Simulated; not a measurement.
Basis-set series for CH$_{6}$BClSi, SMILES `BC([SiH3])Cl`. Total charge 0; spin multiplicity 1. Geometry: relaxed with PBE0-D4/def2-TZVP.

| atom | x (Å) | y (Å) | z (Å) |
| --- | --- | --- | --- |
| B1 | 1.466 | 0.319 | -0.325 |
| C2 | 0.025 | 0.786 | -0.118 |
| Si3 | -0.956 | -0.771 | 0.408 |
| Cl4 | -0.828 | 1.453 | -1.544 |
| H5 | 1.913 | 0.119 | -1.413 |
| H6 | 2.113 | 0.075 | 0.652 |
| H7 | -0.104 | 1.483 | 0.715 |
| H8 | -2.375 | -0.370 | 0.557 |
| H9 | -0.429 | -1.277 | 1.702 |
| H10 | -0.825 | -1.817 | -0.634 |

```csv
functional,basis,functions,energy (Eh),HOMO (eV),LUMO (eV)
PBE0-D4,def2-SVP,94,-815.58302,-7.92,-1.68
PBE0-D4,def2-TZVPP,230,-815.91701,-8.04,-1.80
ωB97M-V,def2-SVP,94,-815.84573,-10.12,0.35
ωB97M-V,def2-TZVPP,230,-816.18437,-10.28,0.12
```

Task: Give the rows for def2-QZVPP. (Best estimate.)

Result: the program gave:
```tsv
functional	basis	functions	energy (Eh)	HOMO (eV)	LUMO (eV)
PBE0-D4	def2-QZVPP	434	-815.94457	-8.07	-1.83
ωB97M-V	def2-QZVPP	434	-816.21036	-10.31	0.03
```

Positive LUMOs are unbound and depend on the basis.

Wall-clock times of runs on this molecule (10 atoms): PBE0-D4/def2-SVP single point, 2.4 s; B97M-V/def2-TZVPP single point, 19 s; wB97M-V/def2-TZVPP single point, 25 s; PBE0-D4/def2-TZVP vibrational analysis, 4.4 min. They ran on 2 threads of Intel Xeon Platinum 8259CL. The hosts were shared, so the times are rough. The program was a development build.
